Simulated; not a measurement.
Question: Coulomb parameter of the 6d shell of the rutherfordium ion Rf2+ in the model configuration [Rn] 5f14 6d1 7s1, as a second difference U = [E(n + 0.5) + E(n - 0.5) - 2 E(n)] / (0.5)^2 with all orbitals relaxed. "Bare": the charge of the atom changes with n. "Screened": the 7s shell takes up the change at fixed total charge, which measures U(6d,6d) + U(7s,7s) - 2 U(6d,7s). Method: scalar-relativistic Kohn-Sham, PBE, spin-unpolarised, spherical densities, finite nucleus; Fermi nuclear charge, rms radius 5.95 fm (estimated from 0.836 A^(1/3) + 0.57 fm); computed with a radial shooting solver on a logarithmic mesh with Libxc functionals. Estimate both.

Answer: U(bare) = 9.171 eV, U(screened by 7s) = 0.301 eV, against the Slater integral F0(6d,6d) = 10.796 eV with frozen orbitals.

Cost: 5 timed runs behind this needed 0.19 s of wall time each, on one thread (processor not recorded).
